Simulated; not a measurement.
Gas-phase electronic energies from the program, PBE0-D4/def2-TZVP geometries. CCSD(T)/CBS is the MP2 limit (def2-TZVPP, def2-QZVPP) plus CCSD(T) − MP2 in def2-TZVPP, frozen cores. Functionals use def2-TZVPP. Elements past krypton have def2 core potentials. For Te outer-core shells are correlated without core-valence functions, which leaves a few kJ/mol of doubt a bond. Scalar relativity is left out up to krypton. One conformer a species, not always the lowest.

`[NH2][Zn][CH2][TeH]` + `[SiH3]C(Cl)Cl` → `[SiH3]C(Cl)(Cl)[TeH]` + `[CH3][Zn][NH2]`  (formal exchange of groups at a Te–C bond)

```json
{"level": "BHLYP-D4", "ΔE (kJ/mol)": "10.7"}
{"level": "r2SCAN", "ΔE (kJ/mol)": "8.0"}
{"level": "MP2/def2-SVP", "ΔE (kJ/mol)": "5.2"}
{"level": "MP2/def2-TZVPP", "ΔE (kJ/mol)": "0.7"}
```

**Question.** What does CCSD(T)/CBS give? (Best estimate.)

**Answer.** The program gave: +5.9 kJ/mol. The listed levels differ from it by 4.8, 2.1, -0.7, -5.2 kJ/mol.

Largest T1 diagnostic among the species: 0.014.

From r2SCAN to r2SCAN0 (25 % exact exchange), in def2-TZVPP and without D4, ΔE moves by +5.3 kJ/mol. In def2-TZVPP, CCSD(T) changes the Hartree–Fock value by −25.7 kJ/mol (the triples alone add −4.8 kJ/mol) and MP2 by −34.8 kJ/mol.

CCSD(T)/CBS has its own doubt, a few kJ/mol and more with outer-core shells, so smaller differences from it don't rank the levels.

Wall-clock times of runs on species here (8 to 9 atoms): PBE0-D4/def2-TZVPP single point (4 runs), 1.3 to 4.3 s each; CCSD(T)/def2-SVP single point (2 runs), 1.9 to 7.5 s each; PBE0-D4/def2-TZVP relaxation (4 runs), 10 to 65 s each; CCSD(T)/def2-TZVPP single point (2 runs), 31 s to 3.7 min each. They ran on 2 to 4 threads of various Arm Neoverse and Intel Xeon processors. The hosts were shared with other jobs. The program was a development build.
